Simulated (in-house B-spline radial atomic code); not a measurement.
Orbital energies and mean radii along the 62-electron series, configuration [Kr] 4d10 4f14 5s2. The effective charge is n√(-2ε), a non-relativistic measure. Computed with a B-spline radial code for spherical atoms: Dirac-Hartree-Fock, average of the configuration, finite nuclei.

For ions that NIST doesn't list, the configuration is carried over from the isoelectronic series.

```
  ion    Z  energy of 4d5/2 (Eh)  mean radius of 4d5/2 (bohr)  energy of 4f7/2 (Eh)  mean radius of 4f7/2 (bohr)  energy of 4p3/2 (Eh)  mean radius of 4p3/2 (bohr)  effective charge of 4d5/2
Np31+   93               -60.388                      0.34827               -46.864                      0.33585               -72.122                      0.34375                     43.959
Pu32+   94               -63.297                      0.34241               -49.474                      0.32923               -75.343                      0.33831                     45.005
Am33+   95               -66.269                      0.33675               -52.147                      0.32288               -78.634                      0.33303                      46.05
Cm34+   96               -69.306                      0.33126               -54.883                       0.3168               -81.995                       0.3279                     47.093
Bk35+   97               -72.407                      0.32595               -57.681                      0.31096               -85.427                      0.32291                     48.135
Cf36+   98               -75.572                       0.3208               -60.542                      0.30534               -88.929                      0.31806                     49.176
Es37+   99               -78.801                      0.31581               -63.465                      0.29994               -92.502                      0.31334                     50.216
Fm38+  100               -82.095                      0.31097                -66.45                      0.29475               -96.146                      0.30875                     51.255
Md39+  101               -85.452                      0.30628               -69.497                      0.28974                -99.86                      0.30427                     52.292
No40+  102               -88.874                      0.30172               -72.606                      0.28491               -103.65                      0.29991                     53.329
Lr41+  103               -92.359                      0.29729               -75.777                      0.28025                -107.5                      0.29567                     54.364
Rf42+  104               -95.908                      0.29299                -79.01                      0.27575               -111.43                      0.29153                     55.399
Db43+  105               -99.522                      0.28881               -82.304                       0.2714               -115.43                       0.2875                     56.433
Sg44+  106                -103.2                      0.28474                -85.66                      0.26719                -119.5                      0.28357                     57.466
```

(1) How does the screening of 4d5/2 change?

Results:

(1) Z less the effective charge goes from 49.04 at Z = 93 to 48.53 at Z = 106; as the effective charge is taken from the energy by the non-relativistic formula, relativistic binding enters this too.

Timing: 14 timed runs behind this took 0.64 to 1.5 s of wall time each (median 0.84 s), on one thread (processor not recorded).
